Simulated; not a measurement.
Coulomb parameter of the 5f shell of the curium ion Cm2+ in the model configuration [Rn] 5f7 6d1, as a second difference U = [E(n + 0.5) + E(n - 0.5) - 2 E(n)] / (0.5)^2 with all orbitals relaxed. "Bare": the charge of the atom changes with n. "Screened": the 6d shell takes up the change at fixed total charge, which measures U(5f,5f) + U(6d,6d) - 2 U(5f,6d). Method: scalar-relativistic Kohn-Sham, BLYP, spin-unpolarised, spherical densities, point nucleus; computed with a radial shooting solver on a logarithmic mesh with Libxc functionals.

case              configuration  E - E(n) (eV)
start              [Rn] 5f7 6d1          0.000
bare +0.5        [Rn] 5f7.5 6d1         -8.637
bare -0.5        [Rn] 5f6.5 6d1         11.964
screened +0.5  [Rn] 5f7.5 6d0.5         -2.676
screened -0.5  [Rn] 5f6.5 6d1.5          3.333

U(bare) = 13.309 eV, U(screened by 6d) = 2.626 eV, against the Slater integral F0(5f,5f) = 20.419 eV with frozen orbitals.

Time and hardware: 5 timed runs behind this took 0.2 s of wall time each, on one thread (processor not recorded).
